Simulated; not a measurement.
`[F][Zn][GaH2]` + `BC` → `[F][ZnH]` + `B[CH2][GaH2]` at 600 K and 1 bar (redistribution).

Gas-phase electronic energies from the program, PBE0-D4/def2-TZVP geometries. CCSD(T)/CBS adds triple-zeta CCSD(T) − MP2 to the extrapolated MP2 energy (def2 sets, frozen cores). This one scheme is used for every species. For Ga outer-core shells are correlated without core-valence functions, which leaves a few kJ/mol of doubt a bond. Scalar relativity is left out up to krypton.

```json
{"species": "`[F][Zn][GaH2]`", "CCSD(T)/CBS energy (Eh)": "-3803.33937", "H − E (kJ/mol)": "82.1", "S (J/(mol·K))": "373.1"}
{"species": "`BC`", "CCSD(T)/CBS energy (Eh)": "-65.83255", "H − E (kJ/mol)": "180.5", "S (J/(mol·K))": "296.9"}
{"species": "`[F][ZnH]`", "CCSD(T)/CBS energy (Eh)": "-1878.79355", "H − E (kJ/mol)": "46.7", "S (J/(mol·K))": "267.2"}
{"species": "`B[CH2][GaH2]`", "CCSD(T)/CBS energy (Eh)": "-1990.36717", "H − E (kJ/mol)": "209.9", "S (J/(mol·K))": "402.0"}
```

H − E and S are ideal-gas, rigid-rotor, harmonic terms from PBE0-D4/def2-TZVP, for one conformer and one mirror image of each species. 1 Eh = 2625.50 kJ/mol, R = 8.31446 J/(mol·K).

Q: By hand: ΔE, ΔH, ΔS and ΔG.

A: ΔE = (-1878.79355) + (-1990.36717) − (-3803.33937) − (-65.83255) = 0.01120 Eh = 29.4 kJ/mol. Δ(H − E) = 46.7 + 209.9 − 82.1 − 180.5 = -6.0, so ΔH = 23.4 kJ/mol. ΔS = 267.2 + 402.0 − 373.1 − 296.9 = -0.8 J/(mol·K). ΔG = 23.4 − 600 × (-0.8)/1000 = 23.9 kJ/mol.

Q: By hand: the equilibrium constant, and the temperature at which ΔG would vanish if ΔH and ΔS stayed fixed.

A: log₁₀ K = −ΔG/(RT ln 10) = -2.1. ΔH and −TΔS have one sign here, so there is no such temperature.

The number of gas molecules stays the same, so ΔS is small and ΔH decides. A doubt of 5 kJ/mol in ΔE shifts log₁₀ K by 0.4 here. Other conformers and mirror images would add mixing entropy, several J/(mol·K) or more a flexible species. Modes under 60 cm⁻¹, often nearly free rotors, make the harmonic entropy too high. These are equilibria of isolated gas molecules and say nothing of rates. Largest T1 diagnostic: 0.018 (customary marks: 0.02 for closed shells, 0.045 for open ones).

ΔS is within the doubt of such terms, so its sign, and with it that verdict, could turn.

Wall times of runs on species here (3 to 9 atoms): PBE0-D4/def2-TZVP relaxation (4 runs), 4.9 to 15 s each; PBE0-D4/def2-TZVP vibrational analysis (4 runs), 9.5 to 85 s each. They ran on 2 threads of AMD EPYC 7R13 or Arm Neoverse V2 (where recorded). Some hosts were shared, and the program was a development build.
